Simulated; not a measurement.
The gradient vanishes at this geometry of SiH(Me)3 (point group C3v).

```xyz
14

Si     0.0544     0.2073     0.4330
C     -0.9212     1.3808    -0.6687
C      1.7615    -0.1124    -0.2924
C     -0.8780    -1.4115     0.6620
H      0.2227     0.8466     1.7687
H     -1.0730     0.9552    -1.6644
H     -1.9056     1.5938    -0.2448
H     -0.3997     2.3333    -0.7905
H      2.3468    -0.7733     0.3517
H      1.6916    -0.5837    -1.2765
H      2.3220     0.8184    -0.4088
H     -1.0272    -1.9212    -0.2938
H     -1.8623    -1.2413     1.1050
H     -0.3318    -2.0921     1.3197
```
Charge 0, spin multiplicity 1.

Is this stationary point a minimum or a saddle point for B3LYP (VWN5)/def2-TZVP, unrestricted? Give the evidence from the Hessian.

Minimum. Vibrational wavenumbers (cm⁻¹): 148, 164, 164, 206, 206, 244, 612, 625, 625, 688, 703, 703, 854, 854, 875, 920, 920, 1289, 1289, 1298, 1454, 1457, 1457, 1466, 1466, 1474, 2178, 3022, 3022, 3023, 3088, 3088, 3090, 3092, 3093, 3093. No other multiplicity that converged ends lower. At this point <S²> = 0.00.
